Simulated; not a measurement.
Trial structure: C2H5Si (intended: SMILES [CH2][Si]C), reference geometry (rough xTB geometry).

```xyz
8

C      1.7271    -0.2963     0.0999
Si     0.1582    -0.2604     0.9490
C     -1.3884     0.1234    -0.1140
H      2.5821    -0.7550     0.5769
H      2.0077     0.5595    -0.5022
H     -1.4471     1.1939    -0.3008
H     -1.3237    -0.3834    -1.0749
H     -2.3159    -0.1817     0.3661
```
Charge 0, spin multiplicity 2.

Method: r2SCAN0/def2-TZVP, unrestricted.

After 23 energy evaluations the energy has fallen by 4.93 kcal/mol and the intended bonds are there. The end point (Cs): minimum.

Final geometry:
Bonds (Å): C1–Si2 1.701, C1–H4 1.079, C1–H5 1.083, Si2–C3 1.872, C3–H6 1.089, C3–H7 1.087, C3–H8 1.087; angles (°): Si2–C1–H4 123.2, Si2–C1–H5 121.2, H4–C1–H5 115.6, C1–Si2–C3 123.1, Si2–C3–H6 107.9, Si2–C3–H7 111.3, Si2–C3–H8 111.3, H6–C3–H7 109.0, H6–C3–H8 109.0, H7–C3–H8 108.2.

At the end point <S²> = 0.79. Bonds are judged by distance (1.2 times the sum of covalent radii, 1.32 for bridging hydrogen, 1.5 where pieces are held stiffly; atoms across a flat four-ring of two O, N, S or halogen bridges, and doubly bridged s-block atoms, are not joined).
